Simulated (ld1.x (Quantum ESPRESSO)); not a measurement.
Cutoff test, zirconium, TM

ld1.x (Quantum ESPRESSO) 7.5 input, shortened:

```
&input
   title='Zr', zed=40., rel=1, dft='PBE', iswitch=3,
   config='[Kr] 4d2 5s1 5p1'
 /
 &inputp
   pseudotype=2, tm=.true., lloc=0,
   nlcc=.true., rcore=1.55
 /
3
5P  2  1   1.00   0.00  4.20  4.20  0.0
4D  3  2   2.00   0.00  2.70  2.70  0.0
5S  1  0   1.00   0.00  2.40  2.40  0.0
 &test
   configts(1)='4d2 5s1 5p1'
 /
```

The pseudo-atom Hamiltonian at the reference potential is diagonalised in spherical Bessel functions j_l(qr) that vanish at 20 bohr, with q² up to the cutoff. All-electron valence levels (Ry): 5p -0.1503, 4d -0.3420, 5s -0.3790.

Task: How do the lowest levels (Ry) of each channel move with the cutoff, and are there ghosts?

Result:

```
cutoff (Ry)     p #1    p #2     d #1    d #2     s #1    f #1    f #2  Σ f·Δε (mRy)
          8  -0.1502  0.0219  -0.0818  0.0434  -0.3694  0.0824  0.1946         530.0
         12  -0.1503  0.0219  -0.2259  0.0299  -0.3771  0.0824  0.1945         234.1
         18  -0.1503  0.0219  -0.3279  0.0261  -0.3777  0.0824  0.1945          29.5
         21  -0.1503  0.0219  -0.3377  0.0258  -0.3782  0.0824  0.1945           9.4
         30  -0.1503  0.0219  -0.3419  0.0257  -0.3788  0.0824  0.1945           0.4
         40  -0.1503  0.0219  -0.3419  0.0257  -0.3789  0.0824  0.1945           0.1
        400  -0.1503  0.0219  -0.3420  0.0257  -0.3790  0.0824  0.1945           0.0
```

Result: no extra level below or beside the all-electron valence levels (p, d, s, f tested); 10 mRy is reached at 21 Ry and 1 mRy at 30 Ry.

Timing: the calculation behind this needed 1.5 s (wall time) on one thread (processor not recorded).
